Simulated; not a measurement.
Reactions of `B[C]1([AlH2])CC1`.

Gas-phase electronic energies from the program, PBE0-D4/def2-TZVP geometries. CBS: MP2 limit from def2 TZ/QZ plus the TZ coupled-cluster correction, frozen cores. Double bonds are as drawn, so ΔE can hold a change between cis and trans. DFT in def2-TZVPP. For Ge outer-core shells are correlated without core-valence functions, which leaves a few kJ/mol of doubt a bond. Scalar relativity is left out up to krypton. One conformer a species, not always the lowest. Close contacts that the SMILES don't draw, and that count in the energies: H···Al 1.95 Å in `CB[NH][AlH2]`.

```
                                                                     reaction  B2PLYP (eV)  CCSD/CBS(def2) (eV)  PBE-D4 (eV)  CCSD(T)/CBS(def2) (eV)
   `B[C]1([AlH2])CC1` + `C=C1C[SiH2]1` → `[AlH2]/[CH]=C1/C[SiH2]1` + `BC1CC1`        -0.16                -0.13        -0.15                   -0.12
    `B[C]1([AlH2])CC1` + `C[CH2][GeH3]` → `[AlH2][CH2][CH2][GeH3]` + `BC1CC1`         0.15                 0.16         0.14                    0.18
`B[C]1([AlH2])CC1` + `C[CH2][Zn][CH3]` → `[CH3][Zn][CH2][AlH2]` + `BC1(C)CC1`        -0.47                -0.49        -0.47                   -0.48
                       `B[C]1([AlH2])CC1` + `CBN` → `CB[NH][AlH2]` + `BC1CC1`        -0.79                -0.79        -0.78                   -0.79
               `B[C]1([AlH2])CC1` + `C/C=C/N` → `C/C=C\[NH][AlH2]` + `BC1CC1`        -1.14                -1.10        -1.05                   -1.08
             `B[C]1([AlH2])CC1` + `C[SiH2]N` → `C[SiH2][NH][AlH2]` + `BC1CC1`        -1.18                -1.15        -1.09                   -1.13
    `B[C]1([AlH2])CC1` + `C[B](C)[GeH3]` → `C[B]([AlH2])[GeH3]` + `BC1(C)CC1`         0.81                 0.78         0.71                    0.79
```

Largest T1 diagnostic: 0.013, for `[CH3][Zn][CH2][AlH2]`.

Wall-clock times of runs on species here (9 to 14 atoms): PBE-D4/def2-TZVPP single point (17 runs), 1.8 to 6 s each on 2 to 4 threads; PBE0-D4/def2-TZVPP single point (17 runs), 1.8 to 11 s each on 2 to 4 threads; CCSD(T)/def2-TZVPP single point (15 runs), 25 s to 6.8 min each on 2 to 4 threads; PBE0-D4/def2-TZVP vibrational analysis (10 runs), 40 s to 2.8 min each on 2 to 4 threads, plus one NVIDIA H100 GPU for 2 of the runs. They ran on various AMD EPYC, Arm Neoverse and Intel Xeon processors (where recorded). Some hosts and some GPUs were shared, and the program was a development build.
